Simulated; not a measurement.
Two isomers of C3H9BSi: A = `BC(=C)[SiH2]C`, B = `BC(=C)C[SiH3]`.

Gas-phase electronic energies from the program, PBE0-D4/def2-TZVP geometries. CCSD(T)/CBS adds triple-zeta CCSD(T) − MP2 to the extrapolated MP2 energy (def2 sets, frozen cores). DFT in def2-TZVPP. B3LYP here is the variant with VWN-RPA as its local correlation; programs differ in this. One conformer a species, not always the lowest.

A:

Z-matrix (Å, degrees):
```
Si
C 1 1.870
C 1 1.871 2 110.9
H 1 1.492 2 110.4 3 120.8
H 1 1.491 2 109.3 3 -120.4
H 2 1.092 1 110.8 3 -61.8
H 2 1.093 1 110.5 3 58.1
H 2 1.092 1 111.0 3 178.0
C 3 1.345 1 120.9 2 119.6
B 3 1.542 1 121.7 2 -59.8
H 9 1.090 3 123.0 1 0.4
H 9 1.089 3 121.1 1 -179.6
H 10 1.199 3 122.0 1 0.3
H 10 1.200 3 119.3 1 -179.8
```

B:

Z-matrix (Å, degrees):
```
C
Si 1 1.884
C 1 1.500 2 110.3
H 1 1.094 2 107.6 3 -121.0
H 1 1.095 2 108.2 3 122.9
H 2 1.488 1 111.0 3 173.9
H 2 1.488 1 109.8 3 53.4
H 2 1.487 1 109.5 3 -65.7
C 3 1.344 1 121.5 2 99.0
B 3 1.542 1 121.2 2 -80.4
H 9 1.089 3 122.6 1 2.1
H 9 1.084 3 120.6 1 -178.1
H 10 1.197 3 119.2 1 177.8
H 10 1.198 3 121.3 1 -3.2
```

Problem. Which is lower in electronic energy at CCSD(T)/CBS, and by how much? (Estimate.)

Solution. The program gave: A, by 37.5 kJ/mol.

Problem. Give E(B) − E(A) in kJ/mol with CCSD(T)/def2-TZVPP, BLYP-D4, r2SCAN-D4, B3LYP, B2PLYP, CCSD/def2-TZVPP, PBE-D4. (Best estimate.)

Solution. Computed: CCSD(T)/def2-TZVPP 36.2, BLYP-D4 34.6, r2SCAN-D4 37.2, B3LYP 37.6, B2PLYP 37.8, CCSD/def2-TZVPP 36.8, PBE-D4 34.0. None reverses the order clearly.

Problem. Does the order hold for the free energy at 298.15 K (harmonic terms from PBE0-D4)? (Estimate.)

Solution. The program gave: Yes: G(B) − G(A) = +36.1 kJ/mol, for one conformer each.

Largest T1 diagnostic: 0.011.

Leaving LDA and LC-ωPBE aside and taking each functional with its dispersion term where it has one, the values, not all of them listed here, spread over 5.4 kJ/mol, from revPBE-D4 to BHLYP-D4. LDA lies −7.4 kJ/mol from PBE without D4. In def2-TZVPP, CCSD(T) changes the Hartree–Fock value by −4.1 kJ/mol (the triples alone add −0.6 kJ/mol) and MP2 changes it by −3.5 kJ/mol.

Wall times of runs on species here (14 atoms): revPBE-D4/def2-TZVPP single point (2 runs), 1.4 to 3.5 s each; PBE-D4/def2-TZVPP single point (2 runs), 2.2 to 4.6 s each; PBE0-D4/def2-TZVPP single point (2 runs), 2.1 to 5.5 s each; BHLYP-D4/def2-TZVPP single point (2 runs), 1.9 to 6 s each; PBE0-D4/def2-TZVP relaxation (2 runs), 25 to 48 s each; PBE0-D4/def2-TZVP vibrational analysis (2 runs), 3.2 to 5.9 min each. They ran on 4 threads of Intel Xeon 6975P-C (where recorded). Some hosts were shared, so the times are rough. The program was a development build.
